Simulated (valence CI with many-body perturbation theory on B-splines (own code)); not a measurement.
## Rg30+ in brief

Level of theory: configuration interaction combined with many-body perturbation theory (CI+MBPT): three valence electrons over a frozen Dirac-Fock core [Xe] 4f14 5d10, a basis of 7 s, 7 p, 7 d, 7 f, 4 g, 2 h functions for each j, with the one-electron correlation potential Σ1 (screened to all orders), the two-electron term Σ2, the three-electron term Σ3, Breit, model QED; selected single and double excitations, second order for the rest, scaled by the run's own slope (own B-spline code, finite nucleus).

The last digits are not significant, and no measured levels were compared; by estimate large intervals hold to a few tenths of a per cent, small ones and those within an open d or f shell to about a per cent. Excitations out of the core, of the other parity, are not computed and may begin above about 158 eV (a cautious bound); beyond it only levels of the ground parity were kept, without lifetimes. The start configuration was taken from a lighter ion of the sequence.

Levels are named by their leading jj configuration (3d3/2^4 stands for four electrons in 3d with j = 3/2), which in mixed levels can hold well under half, so a name can repeat and another be missing.

Rates and lifetimes use the calculated energies. Strong lines usually hold to 10 to 20 %, long lifetimes can be off by a factor of two.

Task: What is the ground level?

Result: (5f5/2^3) J=9/2, composition 62 % 5f³ ⁴I° + 31 % 5f³ ²H° + 5 % 5f³ ²G°, g = 0.809.

Task: How well does LS coupling describe the low levels?

Result: Among the lowest 20 levels the leading LS term, summed over configurations, holds 52 % on average. For single configurations the figures are 52 % in LS and 96 % in jj coupling. Terms mix most in the J = 9/2 level at 113690 cm⁻¹, where the leading one holds 34 %.

Task: Where does the other parity begin?

Result: At (5f5/2^2 6s) J=7/2, 98893 cm⁻¹.

Task: What is the ionisation energy?

Result: 828.34 eV.

Task: Name the longest-lived excited levels whose lifetime is computed, and their main decay.

Result: (5f5/2^3) J=5/2 at 43125 cm⁻¹ lives 200 ms, mostly by M1 to (5f5/2^3) J=3/2; (5f5/2^2 5f7/2) J=15/2 at 95630 cm⁻¹ lives 42.9 ms, mostly by M1 to (5f5/2^2 5f7/2) J=13/2; (5f5/2^2 5f7/2) J=13/2 at 82081 cm⁻¹ lives 4.20 ms, mostly by M1 to (5f5/2^2 5f7/2) J=11/2. The lifetime of (5f5/2^3) J=3/2 is too uncertain to give, and may be longer.

Cost: the run behind this needed 2.2 min on one thread of Intel Xeon at 2.3 GHz. The host was shared, so the time is rough.
